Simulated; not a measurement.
Reactions of `C=CN([SiH3])[SiH2]Cl`.

Program: an electronic-structure code. Geometries: PBE0-D4/def2-TZVP. ΔE: electronic, gas phase. CCSD(T)/CBS is the MP2 limit (def2-TZVPP, def2-QZVPP) plus CCSD(T) − MP2 in def2-TZVPP, frozen cores. This one scheme is used for every species. DFT in def2-TZVPP. For Ge, Ti outer-core shells are correlated without core-valence functions, which leaves a few kJ/mol of doubt a bond. Scalar relativity is left out up to krypton. One conformer a species, not always the lowest.

| reaction | ωB97X-V (kcal/mol) | PBE0-D4 (kcal/mol) | r2SCAN-D4 (kcal/mol) |
| --- | --- | --- | --- |
| `C=CN([SiH3])[SiH2]Cl` → `C=CN[SiH3]` + `[SiH]Cl` | 61.6 | 60.3 | 62.2 |
| `C=CN([SiH3])[SiH2]Cl` + `N[SiH](O)Cl` → `N[SiH](Cl)O[SiH3]` + `C=CN[SiH2]Cl` | -16.0 | -15.1 | -16.3 |
| `C=CN([SiH3])[SiH2]Cl` + `[CH3][Al]([OH])[OH]` → `[CH3][Al]([OH])[O][SiH3]` + `C=CN[SiH2]Cl` | -18.2 | -17.3 | -18.7 |
| `C=CN([SiH3])[SiH2]Cl` + `[OH][Ti]([Cl])([Cl])[Cl]` → `C=C[O][Ti]([Cl])([Cl])[Cl]` + `[SiH3]N[SiH2]Cl` | -2.2 | -2.7 | -3.8 |
| `C=CN([SiH3])[SiH2]Cl` + `N[SiH2]N` → `N[SiH2]N[SiH2]Cl` + `C=CN[SiH3]` | -5.1 | -5.3 | -5.5 |
| `C=CN([SiH3])[SiH2]Cl` + `[OH][Ge][OH]` → `[OH][Ge][O][SiH3]` + `C=CN[SiH2]Cl` | -16.9 | -16.1 | -17.6 |
| `C=CN([SiH3])[SiH2]Cl` + `C[SiH3]` → `C[SiH2][SiH2]Cl` + `C=CN[SiH3]` | 12.4 | 9.8 | 11.3 |

Problem. Give the CCSD(T)/CBS values in the same order. (An estimate is asked.)

Solution. Computed: 60.4, -15.3, -17.3, -3.1, -4.3, -16.4, 13.8 kcal/mol.

Largest T1 diagnostic: 0.024, for `[OH][Ti]([Cl])([Cl])[Cl]`.

Wall times of runs on species here (3 to 14 atoms): PBE0-D4/def2-TZVPP single point (17 runs), 0.7 to 8.5 s each on 2 to 4 threads, plus one NVIDIA H100 GPU for 3 of the runs; PBE0-D4/def2-TZVP vibrational analysis (14 runs), 11 s to 7.8 min each on 2 to 4 threads, plus one NVIDIA H100 GPU for 2 of the runs. They ran on various AMD EPYC, Arm Neoverse and Intel Xeon processors (where recorded). Some hosts and some GPUs were shared with other jobs. The program was a development build.
